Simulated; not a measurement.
Reactions of C2H7Al, SMILES `[CH3][AlH][CH3]`.

Isolated molecules relaxed with PBE0-D4/def2-TZVP; ΔE leaves out vibrations. CBS: MP2 limit from def2 TZ/QZ plus the TZ coupled-cluster correction, frozen cores. This one scheme is used for every species. Double bonds are as drawn, so ΔE can hold a change between cis and trans. Open shells (•) are unrestricted, without spin–orbit coupling. Elements past krypton have def2 core potentials. For Br, Sn outer-core shells are correlated without core-valence functions, which leaves a few kJ/mol of doubt a bond. Scalar relativity is left out up to krypton. Each species was taken in one conformer, which may not be the lowest.

Question: Order these by ΔE at CCSD(T)/CBS, lowest first. (Best estimate.)
A. `[CH3][AlH][CH3]` + `C#CO` → `C#C[O][AlH][CH3]` + CH₄
B. `[CH3][AlH][CH3]` + `NBOCF` → `CNBOCF` + `[CH3][AlH2]`
C. `[CH3][AlH][CH3]` + `FCS` → `[CH3][AlH][S]CF` + CH₄
D. `[CH3][AlH][CH3]` + `N=C=O` → `[CH3][AlH][N]=C=O` + CH₄
E. `[CH3][AlH][CH3]` + `[SiH3][SnH3]` → `[CH3][AlH][SiH2][SnH3]` + CH₄
F. `[CH3][AlH][CH3]` + `O[SiH2]S[SiH2]Cl` → `CO[SiH2]S[SiH2]Cl` + `[CH3][AlH2]`
G. `[CH3][AlH][CH3]` + `[OH]`• → `[CH2][AlH][CH3]`• + H₂O
H. `[CH3][AlH][CH3]` + `F/C=C/Br` → `C/C(Br)=C\F` + `[CH3][AlH2]`

Answer: A (-1.78 eV), D (-1.69 eV), C (-1.30 eV), G (-0.95 eV), E (-0.24 eV), H (+0.23 eV), B (+0.85 eV), F (+1.08 eV).

Largest T1 diagnostic: 0.018, for `N=C=O`.

Wall times of runs on species here (2 to 13 atoms): PBE0-D4/def2-TZVP relaxation (20 runs), 0.8 s to 2.7 min each on 2 to 4 threads, plus one NVIDIA H100 GPU for 2 of the runs; PBE0-D4/def2-TZVP vibrational analysis (14 runs), 0.8 s to 3.7 min each on 2 to 4 threads. They ran on various AMD EPYC, Arm Neoverse and Intel Xeon processors (where recorded). Some hosts and some GPUs were shared, so the times are rough. The program was a development build.
